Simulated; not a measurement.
The numbers below are computed, except where a source is named.
All-electron atom: neutral polonium in [Hg] 6p3 7d1 (not the ground configuration). Level of theory: Dirac Kohn-Sham, PBE, spin-unpolarised, spherical densities, finite nucleus; open shells are shared between the two j in proportion to 2j + 1; Fermi nuclear charge, rms radius 5.5628 fm (a radial shooting solver on a logarithmic mesh with Libxc functionals).

Unscreened Slater integrals over Kohn-Sham orbitals (cm^-1). Large and small components are both included.

| integral | value |
|---|---|
| F0(7d5/2,7d5/2) | 12532 |
| F2(7d5/2,7d5/2) | 6888.4 |
| F4(7d5/2,7d5/2) | 4822.7 |
| F0(7d5/2,7d3/2) | 12558 |
| F2(7d5/2,7d3/2) | 6957.9 |
| G2(7d5/2,7d3/2) | 6949.7 |
| G4(7d5/2,7d3/2) | 4869.0 |
| F0(7d5/2,6p3/2) | 17381 |
| F2(7d5/2,6p3/2) | 2687.9 |
| G1(7d5/2,6p3/2) | 2271.0 |
| G3(7d5/2,6p3/2) | 1429.5 |
| F0(7d5/2,6p1/2) | 17496 |
| G3(7d5/2,6p1/2) | 1129.7 |
| F0(7d3/2,7d3/2) | 12588 |
| F2(7d3/2,7d3/2) | 7036.9 |
| F0(7d3/2,6p3/2) | 17161 |
| F2(7d3/2,6p3/2) | 2503.6 |
| G1(7d3/2,6p3/2) | 2126.9 |
| G3(7d3/2,6p3/2) | 1336.9 |
| F0(7d3/2,6p1/2) | 17271 |
| G1(7d3/2,6p1/2) | 1708.0 |
| F0(6p3/2,6p3/2) | 72635 |
| F2(6p3/2,6p3/2) | 39247 |
| F0(6p3/2,6p1/2) | 76790 |
| G2(6p3/2,6p1/2) | 40050 |
| F0(6p1/2,6p1/2) | 82024 |

The calculation behind this took 0.29 s on one thread (processor not recorded).
